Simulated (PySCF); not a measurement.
Solvent effects on NMR parameters

Cartesian coordinates in Å; atom numbers follow the order of the lines, from 1:
```xyz
18

C     0.0684    1.8371    1.2000
P     0.3200    0.3179    0.5620
C     1.8795   -0.5692    0.1641
F     2.3376   -1.4554    1.0574
C     2.6261   -0.3032   -0.9109
F     2.2530    0.5548   -1.8272
F     3.7841   -0.8398   -1.1825
C    -0.7856   -1.0664    0.9346
C    -0.9325   -0.5246   -0.4757
C    -2.1823    0.2169   -0.8654
H     0.2476    2.6856    0.5349
H     0.2844    1.9703    2.2629
H    -0.3333   -2.0528    1.0734
H    -1.5854   -0.8218    1.6400
H    -0.4969   -1.1595   -1.2554
H    -2.0406    0.7537   -1.8147
H    -2.4493    0.9542   -0.0944
H    -3.0220   -0.4859   -0.9895
```

GIAO PBE0/pcSseg-1 in PySCF on one PBE0-D3(BJ)/def2-SVP conformer, non-relativistic, equivalent nuclei averaged. Solvents enter as an IEF-PCM continuum (chloroform with ε = 4.7, dichloromethane with ε = 8.9) around the gas-phase geometry. Shifts are referred to TMS, CFCl3 computed in the same medium.

Gas phase, δ in ppm: C5 166.5, C3 139.8, C9 31.6, C8 21.6, C10 14.6, C1 -17.7, F7 -91.8, F6 -113.3, F4 -192.7, H13 1.81, H15 1.60, H16/H17/H18 1.54, H14 1.16, H11/H12 0.66. Dipole moment 2.29 D.

(1) How does each δ change in the continuum?

(2) Which nuclei move most (in ppm), and what does the model miss?

## Answers

(1) 
| atoms | environment | Δδ, chloroform | Δδ, dichloromethane |
| --- | --- | --- | --- |
| C5 | fully substituted alkene carbon | +1.3 | +1.5 |
| C3 | fully substituted alkene carbon | +1.1 | +1.3 |
| C9 | three-membered-ring carbon | +1.6 | +1.9 |
| C8 | three-membered-ring carbon | +1.3 | +1.6 |
| C10 | methyl carbon | +0.6 | +0.8 |
| C1 | carbon double-bonded to a heavier main-group atom | -1.3 | -1.6 |
| F7 | vinylic fluorine | +1.9 | +2.4 |
| F6 | vinylic fluorine | +2.8 | +3.5 |
| F4 | vinylic fluorine | +0.3 | +0.4 |
| H13 | hydrogen on a three-membered-ring carbon | +0.18 | +0.23 |
| H15 | hydrogen on a three-membered-ring carbon | +0.28 | +0.34 |
| H16/H17/H18 | hydrogen on a methyl carbon | +0.01 | 0.00 |
| H14 | hydrogen on a three-membered-ring carbon | +0.18 | +0.21 |
| H11/H12 | hydrogen on a carbon double-bonded to a heavier main-group atom | -0.15 | -0.19 |

Changes are relative to the gas phase. The dipole moment becomes 2.94 D in chloroform, 3.09 D in dichloromethane.

(2) F6 (vinylic fluorine, +3.5 ppm) in dichloromethane. A continuum only polarises the solute; specific hydrogen bonds, the anisotropy of aromatic solvents and changes of geometry or conformer are outside it.

Run times: 3 timed runs behind this (PBE0/pcSseg-1 NMR shielding; inputs of 18 atoms) took 72 to 77 s of wall time each, on one thread of Arm Neoverse N1. The hosts were shared with other jobs.
